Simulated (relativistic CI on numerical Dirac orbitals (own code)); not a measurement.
Radial Dirac CI calculation of Mc⁷³⁺: levels, rates and radial parameters.

Command:

```sh
python run_levels.py task.json out
```

Input:

```
atom Mc  Z=115  charge=73  electrons=42
nucleus A=290  rms_radius_fm=6.1036
hamiltonian dirac-coulomb  breit=on  qed=on  c_scale=1
orbitals kli  potential=per-configuration
slater_scale 1
correlation none
mixing on
configurations
  [Kr] 4d6
  [Kr] 4d5 4f
  [Kr] 4d4 4f2
  [Ar] 3d10 4s2 4p5 4d7
  [Ar] 3d10 4s2 4p4 4d8
  [Ar] 3d10 4s2 4p5 4d6 4f
  [Ar] 3d10 4s 4p6 4d7
  [Ar] 3d10 4s 4p6 4d6 4f
  [Kr] 4d5 5s
  [Kr] 4d4 4f 5s
  [Ar] 3d10 4p6 4d8
  [Ar] 3d10 4s2 4p4 4d7 4f
  [Kr] 4d4 4f 5p
  [Kr] 4d5 5p
  [Ar] 3d10 4s 4p5 4d8
  [Ar] 3d10 4p6 4d6 4f2
  [Ar] 3d10 4s 4p6 4d5 4f2
  [Kr] 4d4 5s2
  [Kr] 4d5 5d
  [Ar] 3d10 4s2 4p5 4d6 5s
end
```

Hardware: one thread of Neoverse-V1, on a shared host. Rates were computed among at most 60 levels.

(1) How large is the problem, and how long does it take?

## Answers

(1) 18796 determinants at the lowest M give 18796 levels; 142 SCF iterations in all; about 68 s of CPU and 1.3 GiB at the peak.
